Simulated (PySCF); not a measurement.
Coordinates in bohr (charge 0 multiplicity 1):
```
Th    0.0000    0.0000   -0.2330
O     3.0752    0.0000    1.6283
O    -3.0752    0.0000    1.6283
```

All numbers come from PySCF, PBE, basis Th Stuttgart RSC 1997 with ECP60, O def2-TZVP (scalar-relativistic core potentials, no spin–orbit coupling, density fitting).

This geometry of ThO₂ is a stationary point at this level.

Problem. What is the point group?

Solution. C2v.

Problem. Is it a minimum?

Solution. Yes: all harmonic wavenumbers are real.

Problem. List the harmonic modes with their infrared intensities.

Solution. 
```csv
symmetry,ω (cm⁻¹),IR (km/mol),type
a1,149,28.2,bend
b2,758,312,stretch
a1,808,98.9,stretch
```

Problem. What are the dipole moment and the gap between the highest occupied and lowest empty levels?

Solution. 6.36 D and 2.28 eV.

Problem. Give the ideal-gas entropy at 298.15 K and 1 bar by parts.

Solution. translation 178.4, rotation 94.6, vibration 13.1, spin 0.0; total 286.1 J/(mol K).

In C2v the vibrations span 2a1 + b2. Here b1 is antisymmetric to the molecular plane and b2 lies in it.

Other isomers or separated fragments may lie lower. Spin–orbit coupling, left out here, can matter for elements this heavy.

The PySCF run behind this (3 atoms in its input) needed 43 s on 4 threads of Arm Neoverse V2. The host was shared with other jobs, which can slow a run.
